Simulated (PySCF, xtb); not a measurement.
Ga2(mu-NH2)2(F)4 (F4Ga2H4N2), SMILES [NH2][Ga]([F])[F].[NH2][Ga]([F])[F] (of the two monomers; the molecule is their bridged dimer), neutral, multiplicity 1.

GFN2-xTB run with xtb at its own geometry gives an orbital gap of 5.61 eV and a dipole moment of 0.02 D.

Coordinates come from a B3LYP-D3(BJ)/def2-SVP optimisation. The isomer is the one that the SMILES or the coordinates give; other isomers of the formula were not compared. One conformer was computed; it need not be the lowest.

**Question.** What does r2SCAN/def2-SVP in PySCF give? (Estimate from the structure and the level; the computed values follow.)

**Answer.** gap 7.05 eV (levels -8.52 and -1.47 eV), dipole 0.00 D.
